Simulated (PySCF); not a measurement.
Bonds (- single, = double, # triple, : aromatic): C1-C2, C2-C3, C3-C4, C4=O5, C4-O6, O6-Si7. C1 carries H8, H9, H10; C2 carries H11, H12; C3 carries H13, H14; Si7 carries H15, H16, H17.

Geometry: GFN2-xTB; GIAO absolute shieldings from PySCF, gas phase, non-relativistic, averaged over equivalent atoms.

At HF/MINI (49 basis functions, 1.5 s wall time on 1 thread of an Arm Neoverse V2, shared host):
```csv
atoms,σ (ppm)
C4,101.9
C3,203.0
C1,216.1
C2,216.8
O5,-213.5
O6,367.7
Si7,712.8
H15/H16/H17,28.16
H13/H14,28.95
H11/H12,29.58
H8/H9/H10,30.12
```

Question: Predict the values at PBE0/pcSseg-1 on the same geometry.

Answer: 
```csv
atoms,σ at PBE0/pcSseg-1,change
C4,6.9,-95.0
C3,145.8,-57.2
C1,171.2,-44.9
C2,164.9,-51.9
O5,-116.8,+96.7
O6,153.4,-214.3
Si7,390.6,-322.2
H15/H16/H17,26.90,-1.26
H13/H14,29.38,+0.43
H11/H12,30.07,+0.49
H8/H9/H10,30.71,+0.59
```

The largest change is at Si7 (silicon bonded to O, 3 H). Cost: 176 basis functions, 24 s wall time on 1 thread of an Arm Neoverse V2, shared host. The order of the carbon signals changes between the two levels.
